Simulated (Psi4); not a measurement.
hydrogen telluride (H$_{2}$Te), singlet, at a GFN2-xTB geometry (all electrons, no relativity).

The Psi4 input:
```
memory 2 GB

molecule {
0 1
Te   -0.00025927    0.04373338    0.00203842
H    -1.13139252   -1.14269398   -0.07705391
H     1.14487465   -1.13144164   -0.02894369
}

set {
  basis sto-3g
  scf_type pk
}

energy('svwn')
print_variables()
```

Q: What dipole moment does Psi4 with SVWN/STO-3G give?

A: 1.75 D

Q: Give the nuclear repulsion energy at the level SVWN/STO-3G.

A: 33.7668 Eh

Q: Estimate the total energy that SVWN/STO-3G returns for this input.

A: -6545.529313 Ha
